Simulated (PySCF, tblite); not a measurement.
Isomers of C8H11F3, one GFN2-xTB conformer each. Single-point energies are computed at PBE0/pcSseg-1 (PySCF, gas phase, no added dispersion term), electronic only.

```tsv
SMILES	GFN2-xTB relative energy (kcal/mol)
FC(F)(F)C[C@H]1[C@@H]2CC[C@H]1C2	0.0
CC[C@]12C[C@](C(F)(F)F)(C1)C2	26.6
C=C(C(F)=C(F)F)C(C)(C)C	36.5
```

Conformers: `[F:1][C:2]([F:3])([F:4])[CH2:5][C@H:6]1[C@@H:7]2[CH2:8][CH2:9][C@H:10]1[CH2:11]2` with C2–C5–C6–C7 82°; `[CH3:1][CH2:2][C@:3]12[CH2:4][C@:5]([C:6]([F:7])([F:8])[F:9])([CH2:10]1)[CH2:11]2` with C1–C2–C3–C4 61°; `[CH2:1]=[C:2]([C:3]([F:4])=[C:5]([F:6])[F:7])[C:8]([CH3:9])([CH3:10])[CH3:11]` with C1–C2–C3–F4 -136°.

Task: What does PBE0/pcSseg-1 give for the same structures?

Result: 
| SMILES | PBE0/pcSseg-1 E (Eh) | PBE0/pcSseg-1 (kcal/mol) | GFN2-xTB (kcal/mol) | point group |
| --- | --- | --- | --- | --- |
| FC(F)(F)C[C@H]1[C@@H]2CC[C@H]1C2 | -610.27712 | 0.0 | 0.0 | C1 |
| CC[C@]12C[C@](C(F)(F)F)(C1)C2 | -610.24225 | 21.9 | 26.6 | Cs |
| C=C(C(F)=C(F)F)C(C)(C)C | -610.22173 | 34.8 | 36.5 | C1 |

Both levels put the same isomer lowest; measured from each level's own lowest isomer, the values differ by up to 4.7 kcal/mol (CC[C@]12C[C@](C(F)(F)F)(C1)C2: 26.6 against 21.9). As drawn, the lowest has a four-membered ring, which the highest lacks; the highest has a C=C bond outside aromatic rings and a quaternary carbon, which the lowest lacks.

Task: Which frontier levels, dipoles and rotational constants go with these structures?

Result: 
| SMILES | HOMO (eV, PBE0/pcSseg-1) | LUMO (eV) | dipole (D) | A, B, C (MHz) |
| --- | --- | --- | --- | --- |
| FC(F)(F)C[C@H]1[C@@H]2CC[C@H]1C2 | -8.62 | 1.36 | 2.49 | 2509, 632.0, 623.6 |
| CC[C@]12C[C@](C(F)(F)F)(C1)C2 | -8.88 | 1.26 | 3.12 | 2632, 611.0, 598.2 |
| C=C(C(F)=C(F)F)C(C)(C)C | -6.95 | -0.73 | 1.98 | 1830, 728.6, 629.0 |

Task: What happens when harmonic zero-point energies from GFN2-xTB frequencies are added?

Result: 
| SMILES | ZPE (kcal/mol) | electronic (kcal/mol) | with ZPE (kcal/mol) |
| --- | --- | --- | --- |
| FC(F)(F)C[C@H]1[C@@H]2CC[C@H]1C2 | 111.2 | 0.0 | 0.0 |
| CC[C@]12C[C@](C(F)(F)F)(C1)C2 | 109.8 | 21.9 | 20.5 |
| C=C(C(F)=C(F)F)C(C)(C)C | 107.7 | 34.8 | 31.2 |

The zero-point energies span 3.5 kcal/mol. The order is unchanged.

Wall time of the runs with 22 atoms in the input, where recorded: PBE0/pcSseg-1 NMR shielding in PySCF (3 runs), 92 s to 2.8 min each. They ran on one thread of Arm Neoverse N1 (where recorded). Some hosts were shared with other jobs.
